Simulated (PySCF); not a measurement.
# `C[C@H]([AlH2])[As](C)C`, C₄H₁₂AlAs

Geometry:
```json
{"atom": "C1", "x (Å)": "1.726", "y (Å)": "-1.272", "z (Å)": "1.341"}
{"atom": "C2", "x (Å)": "0.781", "y (Å)": "-0.866", "z (Å)": "0.210"}
{"atom": "Al3", "x (Å)": "1.287", "y (Å)": "0.714", "z (Å)": "-0.833"}
{"atom": "As4", "x (Å)": "-1.008", "y (Å)": "-0.368", "z (Å)": "0.941"}
{"atom": "C5", "x (Å)": "-2.067", "y (Å)": "-0.629", "z (Å)": "-0.694"}
{"atom": "C6", "x (Å)": "-0.858", "y (Å)": "1.612", "z (Å)": "0.808"}
{"atom": "H7", "x (Å)": "2.680", "y (Å)": "-1.661", "z (Å)": "0.948"}
{"atom": "H8", "x (Å)": "1.980", "y (Å)": "-0.418", "z (Å)": "1.991"}
{"atom": "H9", "x (Å)": "1.297", "y (Å)": "-2.053", "z (Å)": "1.991"}
{"atom": "H10", "x (Å)": "0.568", "y (Å)": "-1.730", "z (Å)": "-0.445"}
{"atom": "H11", "x (Å)": "2.364", "y (Å)": "1.734", "z (Å)": "-0.248"}
{"atom": "H12", "x (Å)": "0.659", "y (Å)": "0.980", "z (Å)": "-2.275"}
{"atom": "H13", "x (Å)": "-2.182", "y (Å)": "-1.709", "z (Å)": "-0.869"}
{"atom": "H14", "x (Å)": "-3.068", "y (Å)": "-0.195", "z (Å)": "-0.552"}
{"atom": "H15", "x (Å)": "-1.599", "y (Å)": "-0.172", "z (Å)": "-1.579"}
{"atom": "H16", "x (Å)": "-1.815", "y (Å)": "2.056", "z (Å)": "1.118"}
{"atom": "H17", "x (Å)": "-0.083", "y (Å)": "1.982", "z (Å)": "1.497"}
{"atom": "H18", "x (Å)": "-0.668", "y (Å)": "2.001", "z (Å)": "-0.212"}
```

Method used: PySCF 2.14.0, GIAO B97-2/pcSseg-1 magnetisability, rotational g tensor and spin-rotation constants, non-relativistic, gas phase. Geometry: PBE0-D3(BJ)/def2-SVP.

The calculation is non-relativistic, which matters for the atoms heavier than Zn.

Question: How diamagnetic is it, and how anisotropic?

Answer: Isotropic -1471 × 10⁻³⁰ J/T², or -88.6 × 10⁻⁶ cm³/mol; principal values -1566, -1464, -1382 × 10⁻³⁰ J/T², anisotropy 159 × 10⁻³⁰ J/T² (root of half the summed squared differences of the principal values). The susceptibility is in cgs units.

Question: Split it along the inertial axes a, b, c into diamagnetic and paramagnetic parts about the centre of mass, with the quadrupole moment.

Answer: 
| axis | χ (10⁻⁶ cm³/mol) | diamagnetic (10⁻⁶ cm³/mol) | paramagnetic (10⁻⁶ cm³/mol) | summed x² of all electrons (Å²) | quadrupole Θ (D Å) |
| --- | --- | --- | --- | --- | --- |
| a | -90.9 | -692.0 | 601.1 | 154.4 | +0.45 |
| b | -89.6 | -918.6 | 829.0 | 101.0 | -3.41 |
| c | -85.3 | -1083.8 | 998.5 | 62.1 | +2.96 |

Anisotropies 2χaa − χbb − χcc = -6.8 and 2χbb − χaa − χcc = -3.0 × 10⁻⁶ cm³/mol. Θ is traceless in Buckingham's convention.

Question: And the rotational g tensor?

Answer: 
| axis | rotational constant (GHz) | g | nuclear part | electronic part |
| --- | --- | --- | --- | --- |
| a | 2.3017 | -0.0195 | 0.6305 | -0.6500 |
| b | 1.5109 | -0.0121 | 0.5764 | -0.5885 |
| c | 1.2540 | -0.0148 | 0.5735 | -0.5883 |

Asymmetric top; isotopes 27Al, 75As, 12C, 1H; no vibrational averaging.

Time and hardware: the PySCF run behind this (18 atoms in its input) took 62 s (wall time) on one thread of Arm Neoverse N1, with a peak memory of 0.98 GiB. The host was shared with other jobs, which can slow a run.
